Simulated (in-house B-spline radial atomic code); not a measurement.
Ionisation energies along the 8-electron series, configuration [He] 2s2 2p4, as differences of self-consistent energies. NIST's values go from ground level to ground level; the uncertainty of those that are theory runs from under 0.1 % in few-electron ions to several per cent in heavy many-electron ones. Computed with a radial B-spline atomic code at the basis-set limit: non-relativistic Hartree-Fock, average of the configuration, point nuclei.

For ions that NIST doesn't list, the configuration is carried over from the isoelectronic series.

This level leaves out relativity, spin-orbit splitting included, which matters for heavy ions.

```tsv
ion	configuration after	ionisation energy (eV)	IE/(q+1)² (eV)	-ε less Coulomb ΔSCF (eV)
Cn104+	[He] 2s2 2p3	38816.7	3.5208	2.0824
Fl106+	[He] 2s2 2p3	?	?	?
Mc107+	[He] 2s2 2p3	41028.0	3.5175	2.0824
Lv108+	[He] 2s2 2p3	?	?	?
Ts109+	[He] 2s2 2p3	42536.2	3.5154	2.0824
Og110+	[He] 2s2 2p3	43300.5	3.5144	2.0824
```

(1) Fill in the row of Fl106+.

(2) Fill in the row of Lv108+.

Answers

(1) ionisation energy (eV): 40284.1; IE/(q+1)² (eV): 3.5186; -ε less Coulomb ΔSCF (eV): 2.0824.

(2) ionisation energy (eV): 41778.7; IE/(q+1)² (eV): 3.5164; -ε less Coulomb ΔSCF (eV): 2.0824.

Timing: 12 timed runs behind this took 0.02 to 0.04 s of wall time each (median 0.02 s), on one thread (processor not recorded).
